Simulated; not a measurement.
Starting geometry of a relaxation: [iminoborane]+ (intended: bonds B1–N2, B1–H3, N2–H4), bond B1-N2 stretched by 0.9 A.

```xyz
4

B      1.0314     0.0202     0.0304
N     -1.1067    -0.0306    -0.0338
H      2.1698     0.0449     0.0644
H     -2.0945    -0.0345    -0.0610
```
Charge +1, spin multiplicity 2.

Task: What does the optimisation end at, by frozen-core CCSD(T)/def2-TZVP, unrestricted?

Result: After 14 energy evaluations the energy has fallen by 140.0 kcal/mol and the intended bonds are there. Against the start: Newly counted as bonds: B1–N2 (2.14 → 1.31 Å). The end point (C∞v): minimum.

Final geometry:
Bond lengths (Å): B1–N2 1.312, B1–H3 1.173, N2–H4 1.018; angles (°): N2–B1–H3 180.0, B1–N2–H4 179.9.

At the end point <S²> of the reference = 0.76. This linear structure has bending modes that are not degenerate, as happens for one component of a Π or Δ state; one real determinant describes such a state only in part. The multiplicity was held at 2; other spin states were not compared, and one may lie lower. Bonds are judged by distance (1.2 times the sum of covalent radii, 1.32 for bridging hydrogen, 1.5 where pieces are held stiffly; atoms across a flat four-ring of two O, N, S or halogen bridges, and doubly bridged s-block atoms, are not joined).
